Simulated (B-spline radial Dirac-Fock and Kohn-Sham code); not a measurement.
# Hs 3d5/2: cross section and angular parameters

System: the Hs atom in the configuration [Rn] 5f14 6d6 7s2 (predicted ground configuration); threshold 5579.5 eV (orbital energy of the model). Calculated with a B-spline atomic structure program, using Dirac-Hartree-Slater photoionisation with a Latter tail; cross sections with all multipoles, angular parameters from the dipole term and its interference with E2.

For linearly polarised light dσ/dΩ = σ/(4π) [1 + β P₂(cos θ) + (δ + γ cos²θ) sin θ cos φ], with θ from the polarisation vector and φ the angle between the beam and the projection of the electron momentum on the plane normal to the polarisation.

| hν (eV) | σ (kb) | β | γ | δ |
| --- | --- | --- | --- | --- |
| 6000 | 135 | 0.605 | -0.354 | -0.091 |
| 6900 | ? | ? | ? | ? |
| 7710 | 66.2 | 1.110 | -0.256 | 0.033 |
| 7820 | 63.6 | 1.123 | -0.231 | 0.037 |
| 8047.8 | 58.4 | 1.146 | -0.177 | 0.046 |
| 10800 | 24.1 | 1.260 | 0.465 | 0.116 |

Q: Give the values at 6900 eV.

A: σ = 91.1 kb, β = 0.973, γ = -0.414, δ = -0.013.
